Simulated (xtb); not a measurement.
C6H7, charge +1, singlet, geometry from GFN2-xTB (a state made from the parent by changing its charge), atoms displaced at random by about 0.06 Å a coordinate; xtb with GFN2-xTB.

A correct input:

Input for xtb:
```
$ xtb mol.xyz --gfn 2 --chrg 1 --uhf 0 --opt --json

# file mol.xyz
13

C     -0.03453945    -1.27915294    -0.15230653
C      1.18696606    -0.94301747    -0.21073747
C      1.29993705     0.60125895    -0.10901547
C      0.17431309     1.25201840     0.18630482
C     -1.05718460     0.81803640     0.55258699
C     -1.43567989    -0.72462359    -0.04106156
H      2.06659854    -1.41003240    -0.32058376
H      2.22675740     1.00989496    -0.45749503
H      0.30871440     2.26760759     0.33778975
H     -1.95700626     1.35181906     0.11425558
H     -1.17143617     0.50670152     1.61786593
H     -1.80080216    -0.64605465    -1.12843430
H     -1.94818068    -1.33841551     0.55003215
```

It converges to -15.85192 Eh.

Edit:
```diff
-$ xtb mol.xyz --gfn 2 --chrg 1 --uhf 0 --opt --json
+$ xtb mol.xyz --gfn 2 --chrg 1 --uhf 0 --opt --charge=0 --json
```

Task: Predict the outcome of the edited job.

Result: An option is misspelt. The program ignores the option; the run is otherwise unchanged.

Edit:
```diff
-$ xtb mol.xyz --gfn 2 --chrg 1 --uhf 0 --opt --json
+$ xtb mol.xyz --gfn 3 --chrg 1 --uhf 0 --opt --json
```

Task: What happens when this is run?

Result: --gfn 3 names no method. The program accepts it and gives the same energy as the correct input, -15.85192 Eh, so here the slip does no harm.

Edit:
```diff
-$ xtb mol.xyz --gfn 2 --chrg 1 --uhf 0 --opt --json
+$ xtb mol.xyz --gfn 2 --chrg 1 --uhf 0 --opt --iterations 3 --json
```

Task: Predict the outcome of the edited job.

Result: --iterations 3 is too few SCF cycles. The run doesn't converge: `-1- scf: Self consistent charge iterator did not converge`.
